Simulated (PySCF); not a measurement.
From one molecule to another.

First species: C₃H₅FS.
SMILES: `C[C@@]1(F)CS1`

Second species: C2H10O2Si2.
SMILES: `[SiH3]O[SiH2]CCO`

Levels: CAM-B3LYP/def2-SVPD for dipole moment, HOMO energy, LUMO energy, HOMO–LUMO gap, static isotropic polarisability and electronic spatial extent ⟨r²⟩ about the centre of nuclear charge; TDDFT CAM-B3LYP/def2-SVPD for lowest singlet excitation; TDA CAM-B3LYP/def2-SVPD for lowest triplet excitation (Tamm–Dancoff); GFN2-xTB for rotational constant A and rotational constant C. Geometries: GFN2-xTB. All species are isolated and taken at one optimised geometry, non-relativistic unless stated. Electronic properties by PySCF.

The conformers computed, where there is a choice (atom-mapped SMILES and torsion angles):
- `[OH:1][CH2:2][CH2:3][SiH2:4][O:5][SiH3:6]`: O1–C2–C3–Si4 40°, C2–C3–Si4–O5 163°, H–O1–C2–C3 -175°

Values for the first species:

| Item | Value |
| --- | --- |
| Dipole moment | 2.29 D |
| HOMO energy | -8.31 eV |
| LUMO energy | 0.73 eV |
| HOMO–LUMO gap | 9.04 eV |
| Lowest singlet excitation | 4.92 eV |
| Lowest triplet excitation (Tamm–Dancoff) | 4.49 eV |
| Static isotropic polarisability | 55.8 au |
| Electronic spatial extent ⟨r²⟩ about the centre of nuclear charge | 474 bohr² |
| Rotational constant A | 5.981 GHz |
| Rotational constant C | 3.101 GHz |

Problem. Estimate the same properties for the second species, and the change in each.

Solution. 
```tsv
property	first	second	second less first
dipole moment	2.29 D	2.32 D	+0.03 D
HOMO energy	-8.31 eV	-9.23 eV	-0.92 eV
LUMO energy	0.73 eV	0.93 eV	+0.20 eV
HOMO–LUMO gap	9.04 eV	10.16 eV	+1.12 eV
lowest singlet excitation	4.92 eV	6.94 eV	+2.02 eV
lowest triplet excitation (Tamm–Dancoff)	4.49 eV	6.65 eV	+2.16 eV
static isotropic polarisability	55.8 au	83.2 au	+27.4 au
electronic spatial extent ⟨r²⟩ about the centre of nuclear charge	474 bohr²	1415 bohr²	+941 bohr²
rotational constant A	5.981 GHz	7.807 GHz	+1.826 GHz
rotational constant C	3.101 GHz	0.810 GHz	-2.291 GHz
```

On the first: The principal polarisabilities are 49.6, 54.2 and 63.7 au; their mean is the isotropic value. S1 lies 4.12 eV below the HOMO–LUMO gap; its leading configuration is HOMO→LUMO, weight 0.89.

On the second: The dipole equals about 7.8 × 10⁻³⁰ C·m (1 D = 3.33564 × 10⁻³⁰ C·m). No computed singlet falls in the visible range (750 to 380 nm, 1.65 to 3.26 eV); S1 lies 3.68 eV above its blue end. GFN2-xTB frequencies show an imaginary mode (29i cm⁻¹), so this geometry is no minimum at that level.

Of two timed runs behind this (TDDFT CAM-B3LYP/def2-SVPD; inputs of 10 to 16 atoms), the shorter needed 29 s of wall time and the longer 57 s, on one thread of Arm Neoverse N1 or Intel Xeon Platinum 8488C. The hosts were shared with other jobs.
